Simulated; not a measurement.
Fr+, 86 electrons, occupied as [Xe] 4f14 5d10 6s1 6p6 7p1 (not the ground configuration).

Method: Dirac Kohn-Sham, B86b exchange with PBE correlation, spin-unpolarised, spherical densities, finite nucleus; open shells fill j = l - 1/2 first; Fermi nuclear charge, rms radius 5.6951 fm; computed with a radial shooting solver on a logarithmic mesh with Libxc functionals.

Energy parts (hartree):
| part | energy |
|---|---|
| total | -24318.6773 |
| kinetic | 28950.6919 |
| electron-nucleus | -62017.7831 |
| Hartree | 9182.4194 |
| exchange-correlation | -434.0055 |

Orbitals (lengths in bohr, moments of r in powers of bohr; <r^-3> diverges for s and p1/2):
\begin{tabular}{lrrrrr}
orbital & occ. & eigenvalue (hartree) & <r^4> & <r^-3> & <1/r> \\ \hline
1s1/2 & 2 & -3716.125 & 2.627e-07 & - & 111.3 \\
2s1/2 & 2 & -679.5633 & 0.00003664 & - & 27.82 \\
2p1/2 & 2 & -654.5164 & 0.00002126 & - & 27.79 \\
2p3/2 & 4 & -547.6054 & 0.00003694 & 28880 & 21.37 \\
3s1/2 & 2 & -167.9432 & 0.001310 & - & 10.17 \\
3p1/2 & 2 & -156.4786 & 0.001122 & - & 10.09 \\
3p3/2 & 4 & -132.2202 & 0.001680 & 6992 & 8.399 \\
3d3/2 & 4 & -113.5307 & 0.001082 & 1236 & 8.300 \\
3d5/2 & 6 & -108.4752 & 0.001217 & 980.7 & 7.941 \\
4s1/2 & 2 & -40.96758 & 0.02756 & - & 4.345 \\
4p1/2 & 2 & -35.87556 & 0.02851 & - & 4.237 \\
4p3/2 & 4 & -29.73958 & 0.04153 & 1782 & 3.655 \\
4d3/2 & 4 & -21.48115 & 0.04553 & 291.0 & 3.467 \\
4d5/2 & 6 & -20.33930 & 0.05072 & 225.1 & 3.341 \\
4f5/2 & 6 & -9.54552 & 0.06259 & 52.92 & 3.044 \\
4f7/2 & 8 & -9.26548 & 0.06613 & 49.85 & 2.996 \\
5s1/2 & 2 & -8.55762 & 0.5621 & - & 1.873 \\
5p1/2 & 2 & -6.68545 & 0.7072 & - & 1.759 \\
5p3/2 & 4 & -5.37025 & 1.053 & 379.2 & 1.546 \\
5d3/2 & 4 & -2.65901 & 2.133 & 47.74 & 1.304 \\
5d5/2 & 6 & -2.47533 & 2.423 & 36.34 & 1.258 \\
6s1/2 & 1 & -1.43702 & 16.30 & - & 0.7573 \\
6p1/2 & 2 & -0.95103 & 28.82 & - & 0.6568 \\
6p3/2 & 4 & -0.76303 & 46.06 & 52.69 & 0.5762 \\
6d3/2 & 0 & -0.25414 & 353.2 & 3.196 & 0.3608 \\
6d5/2 & 0 & -0.24207 & 411.0 & 2.378 & 0.3461 \\
7s1/2 & 0 & -0.29714 & 671.0 & - & 0.2873 \\
7p1/2 & 1 & -0.20518 & 1473 & - & 0.2323 \\
7p3/2 & 0 & -0.18262 & 2067 & 6.582 & 0.2114 \\
\end{tabular}

The highest occupied level is 7p1/2 at -5.583 eV. The configuration is held as typed, so some empty levels lie below it. The electron density at the nucleus is 4.087e+06 e/bohr^3.

The run behind this needed 0.21 s of wall time on one thread (processor not recorded).
